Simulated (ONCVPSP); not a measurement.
BLYP ONCV dataset for tungsten, scalar-relativistic all-electron reference.

```
Element                 : W
Generator               : ONCVPSP 4.0.1
Type                    : optimised norm-conserving Vanderbilt (ONCV)
Functional              : BLYP
Relativity              : scalar-relativistic
Frozen core             : [Xe] 4f14
Valence charge          : 6
Reference configuration : 5d4 6s1 (charge +1)
Partial waves           : 6s: rc 2.40 bohr, ncon 4, nbas 7, qcut 2.4 1/bohr, 3 projectors, debl 2.9 Ha; p scattering state at 0.03 Ha: rc 2.10 bohr, ncon 4, nbas 7, qcut 4 1/bohr, 2 projectors, debl 2.4 Ha; 5d: rc 2.60 bohr, ncon 4, nbas 8, qcut 4.9 1/bohr, 2 projectors, debl 0.7 Ha
Local potential         : polynomial inside 1.45 bohr (lpopt 5, dvloc0 3 Ha)
Core correction         : Teter function fitted to the true core (icmod 2), fcfact 0.25
```

All-electron outer shells of the reference configuration (BLYP, scalar-relativistic, ld1.x):

```
shell  level (eV)  outermost node (bohr)  outermost maximum (bohr)
   4f      -40.51                      –                      0.43
   6s      -12.17                   1.28                      2.58
   5d      -11.63                   0.63                      1.49
```

Q: Is a potential produced?

A: No. ONCVPSP 4.0.1 stopped with "optimize: ERROR ps0norm > uunorm, code will stop": the continuity conditions at rc already need more norm inside rc than the all-electron wave has, so norm conservation cannot be met. It happened in the p channel.

Timing: the ONCVPSP run behind this lasted 0.84 s of wall time on one thread (processor not recorded).
